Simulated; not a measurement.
All-electron atom: Be+ in [He] 2p1 (not the ground configuration).

Method: scalar-relativistic Kohn-Sham, r2SCAN, spin-polarised, spherical densities, finite nucleus; open shells are filled with parallel spins first; meta-GGA in the generalised Kohn-Sham scheme; Fermi nuclear charge, rms radius 2.519 fm; computed with a radial shooting solver on a logarithmic mesh with Libxc functionals.

Energy parts (eV):
part                    energy
total                 -385.455
kinetic                384.228
electron-nucleus      -858.591
Hartree                156.949
exchange-correlation   -68.041

Orbitals (lengths in bohr, moments of r in powers of bohr):
orbital,occ.,eigenvalue (eV),<1/r>
1s up,1,-120.8157,3.673
1s down,1,-120.5188,3.685
2s up,0,-14.5183,0.6096
2p up,1,-10.2296,0.5301

The highest occupied level is 2p up at -10.230 eV. The configuration is held as typed, so some empty levels lie below it. The electron density at the nucleus is 34.71 e/bohr^3 (large components only). Summed over all electrons, <r^2> = 7.524 bohr^2, which gives a Langevin (diamagnetic) susceptibility term of -5.96 x 10^-6 cm^3/mol. The density falls to 0.001 e/bohr^3 at r = 3.56 bohr. Spin moment in Bohr magnetons: 1. The spin density at the nucleus is -0.09446 e/bohr^3 (1s -0.09446).

Time and hardware: the calculation behind this took 0.12 s of wall time on one thread (processor not recorded).
